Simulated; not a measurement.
The uranium ion U11+, 81 electrons, occupied as [Xe] 4f14 5d9 6s2 6p2 (not the ground configuration).

Method: scalar-relativistic Kohn-Sham, BLYP, spin-polarised, spherical densities, finite nucleus; open shells are filled with parallel spins first (spin-orbit coupling, left out, can overturn this in heavy ions); Fermi nuclear charge, rms radius 5.8571 fm; computed with a radial shooting solver on a logarithmic mesh with Libxc functionals.

Energy parts (hartree):
| part | energy |
|---|---|
| total | -27930.2375 |
| kinetic | 32807.7236 |
| electron-nucleus | -70144.6899 |
| Hartree | 9873.1360 |
| exchange-correlation | -466.4073 |

Orbitals (lengths in bohr, moments of r in powers of bohr; <r^-3> diverges for s and p1/2):
| orbital | occ. | eigenvalue (hartree) | <r^-3> | <1/r> | <r^4> |
|---|---|---|---|---|---|
| 1s up | 1 | -4266.795 | - | 122.5 | 1.961e-07 |
| 1s down | 1 | -4266.790 | - | 122.5 | 1.961e-07 |
| 2s up | 1 | -803.1757 | - | 28.89 | 0.00002685 |
| 2s down | 1 | -803.1651 | - | 28.89 | 0.00002685 |
| 2p up | 3 | -668.9195 | 47500 | 24.15 | 0.00002440 |
| 2p down | 3 | -668.9086 | 47500 | 24.15 | 0.00002440 |
| 3s up | 1 | -207.6288 | - | 10.66 | 0.0009466 |
| 3s down | 1 | -207.6221 | - | 10.66 | 0.0009466 |
| 3p up | 3 | -170.3333 | 11520 | 9.321 | 0.001128 |
| 3p down | 3 | -170.3260 | 11520 | 9.321 | 0.001127 |
| 3d up | 5 | -137.8480 | 1281 | 8.648 | 0.0008705 |
| 3d down | 5 | -137.8385 | 1281 | 8.648 | 0.0008704 |
| 4s up | 1 | -57.64900 | - | 4.653 | 0.01911 |
| 4s down | 1 | -57.63616 | - | 4.653 | 0.01911 |
| 4p up | 3 | -45.44815 | 3034 | 4.096 | 0.02649 |
| 4p down | 3 | -45.43564 | 3033 | 4.096 | 0.02648 |
| 4d up | 5 | -33.13331 | 307.6 | 3.701 | 0.03325 |
| 4d down | 5 | -33.11912 | 307.6 | 3.702 | 0.03321 |
| 4f up | 7 | -20.08702 | 68.79 | 3.360 | 0.03804 |
| 4f down | 7 | -20.07190 | 68.83 | 3.361 | 0.03793 |
| 5s up | 1 | -17.62033 | - | 2.115 | 0.3327 |
| 5s down | 1 | -17.57222 | - | 2.117 | 0.3317 |
| 5p up | 3 | -13.78141 | 741.9 | 1.838 | 0.5292 |
| 5p down | 3 | -13.72844 | 743.4 | 1.840 | 0.5266 |
| 5d up | 5 | -9.68074 | 64.24 | 1.557 | 0.9649 |
| 5d down | 4 | -9.62089 | 64.53 | 1.561 | 0.9545 |
| 6s up | 1 | -7.14746 | - | 1.025 | 4.835 |
| 6s down | 1 | -7.05087 | - | 1.028 | 4.839 |
| 6p up | 2 | -5.91753 | 200.6 | 0.8948 | 7.914 |
| 6p down | 0 | -5.81801 | 200.0 | 0.8928 | 8.070 |

The highest occupied level is 6p up at -161.02 eV. The spin density at the nucleus is -34.48 e/bohr^3 (1s -5.35, 2s -2.86, 3s 2.18, 4s 5.22, 5s -14.42, 6s -19.25). The density falls to 0.001 e/bohr^3 at r = 2.69 bohr. The electron density at the nucleus is 6.77e+06 e/bohr^3 (large components only). Spin moment in Bohr magnetons: 3. Summed over all electrons, <r^2> = 25.60 bohr^2, which gives a Langevin (diamagnetic) susceptibility term of -20.3 x 10^-6 cm^3/mol.

Time and hardware: the calculation behind this needed 0.24 s on one thread (processor not recorded).
